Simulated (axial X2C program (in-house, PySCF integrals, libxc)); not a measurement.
What spin–orbit coupling does to BAt⁺

Calculated with an in-house all-electron X2C program for linear molecules (integrals from PySCF). Spin-free means the one-electron spin-free X2C Hamiltonian; two-component (2c) means X2C with spin–orbit coupling and atomic mean-field two-electron Coulomb and Gaunt terms, so the difference of the two also holds small scalar two-electron terms. Basis: At dyall-cv3z [12s14p10d5f1g], B dyall-v3z [7s6p2d1f] (cores contracted in-house); Gaussian nuclei, density fitting, unrestricted open shells. Masses: At 209.987 u, B 11.009 u.

Spin-free state: M_S = 1/2, Λ = 0 (beyond evenly filled blocks: σα); fragments At + B+.

```tsv
level	Re (Å)	ωe (cm⁻¹)	De (eV)	μ (D)
PBE0	2.051	723.1	3.223	2.74
B97-3	2.057	710.1	3.024	2.70
```

Dipoles are positive if B is the positive end and refer to the centre of mass.

Two-component determinant lowest at the distance of the search:

Ω = 1/2 (⟨Sz⟩ = 0.44, ⟨Lz⟩ = 0.06 at PBE0); fragments At + B+.

```tsv
level	Re (Å)	ωe (cm⁻¹)	De (eV)	μ (D)
PBE0	2.101	606.4	2.654	2.54
B97-3	2.111	584.0	2.464	2.49
```

(1) From the two tables, how do the constants change at the PBE0 level (2c against spin-free)?

Occupations by symmetry block were frozen at the best pattern of an incomplete PBE0 search. Dissociation energies refer to the lowest single-determinant-based atoms at the same level and basis. Density functionals use the spin component along the axis (collinear). The functionals have no current-density term, which raises determinants with orbital currents, atoms included.

Answers

(1) At the PBE0 level Re rises by 0.050 Å and ωe decreases by 116.7 cm⁻¹; De changes by -0.569 eV.

Time and hardware: 4 timed runs behind this (inputs of 2 atoms) took 8.2 to 14 s of wall time each, on one thread of Intel Xeon Platinum 8581C (Emerald Rapids). The hosts were shared with other jobs, which can slow a run.
